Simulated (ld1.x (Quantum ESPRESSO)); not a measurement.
# neptunium, PAW: configuration errors across variants

* Element: neptunium
* Generator: ld1.x (Quantum ESPRESSO) 7.5
* Type: PAW
* Functional: PBE
* Relativity: scalar-relativistic
* Frozen core: [Xe] 4f14 5d10
* Valence charge: 15
* Reference configuration: 5f5 6s2 6p6 6d0 7s2 7p0
* Partial waves: 6s (bound): rcut 1.85, rcutus 1.95 bohr; 7s (bound): rcut 1.85, rcutus 1.95 bohr; 6p (bound): rcut 2.65, rcutus 2.90 bohr; 7p (bound, empty): rcut 2.65, rcutus 2.90 bohr; 6d (bound, empty): rcut 3.15, rcutus 3.70 bohr; 6d channel at 4.15 Ry: rcut 3.15, rcutus 3.70 bohr; 5f (bound): rcut 1.40, rcutus 1.75 bohr; 5f channel at 0.85 Ry: rcut 1.40, rcutus 1.75 bohr
* Local potential: all-electron potential smoothed inside 3.05 bohr (lloc = -2)
* Core correction: a·sin(br)/r model core, default radius (ld1.x builds one for every PAW set, though the input has nlcc=.false.)
* Augmentation charge: BESSEL, radius 1.50 bohr

All-electron excitation energies from the reference (eV): (1) 5f4 6s2 6p6 6d1 7s2 7p0 0.978; (2) 5f4 6s2 6p6 6d1 7s1 7p0 7.794; (3) 5f4 6s2 6p6 6d1 7s0 7p0 20.049; (4) 5f4 6s2 6p6 6d0 7s2 7p1 2.537; (5) 5f4 6s2 6p6 6d1 7s1.5 7p0 3.743; (6) 5f4 6s2 6p6 6d1 7s1 7p1 4.255; (7) 5f4 6s2 6p6 6d2 7s0 7p0 9.444.

The default core radius of the base comes out at 1.07 bohr.

The overlap operator is not positive definite (basis up to 400 Ry) in “local potential all-electron potential smoothed inside 1.55 bohr (lloc = -1)”. Such files are unfit for use, however small their errors in these radial tests.

2 further variants failed, have other tests or another functional or relativity, and are left out.

A true bound ghost makes a file unfit for plane-wave use even where its test errors are small: the radial tests pick states by their node count and pass the ghost by.

Errors AE − PS in meV (a dash: test not solved or not reliable):

| change | (1) | (2) | (3) | (4) | (5) | (6) | (7) | bound ghosts |
| --- | --- | --- | --- | --- | --- | --- | --- | --- |
| base | +55 | +36 | +2.4 | +195 | +46 | +90 | -3.6 | none |
| augmentation BESSEL, radius 1.10 bohr | – | – | – | – | – | – | – | none |
| local potential all-electron potential smoothed inside 1.55 bohr (lloc = -1) | – | – | – | – | – | – | – | s (p not tested, overlap not positive) |
| core correction a·sin(br)/r model core inside 1.84 bohr | +59 | +39 | +6.6 | +225 | +50 | +102 | -2.3 | none |
| waves 6p (bound): rcut 1.68, rcutus 1.78 bohr; 7p (bound): rcut 1.68, rcutus 1.78 bohr | +10 | -0.1 | -23 | – | +6.2 | +6.8 | -13 | none |

Q: Give the same row for: all radii but the core radius scaled by about 1.04 (s 2.04, p 3.02, d 3.86, f 1.82 bohr, rcut 1.92/2.76/3.28/1.46); local potential all-electron potential smoothed inside 3.18 bohr (lloc = -2); augmentation BESSEL, radius 1.56 bohr.

A: +54, +26, -25, –, –, –, –; bound ghosts: none.

Time and hardware: 6 timed runs behind this needed 2 to 4.9 s of wall time each (median 3.6 s), on one thread (processor not recorded).
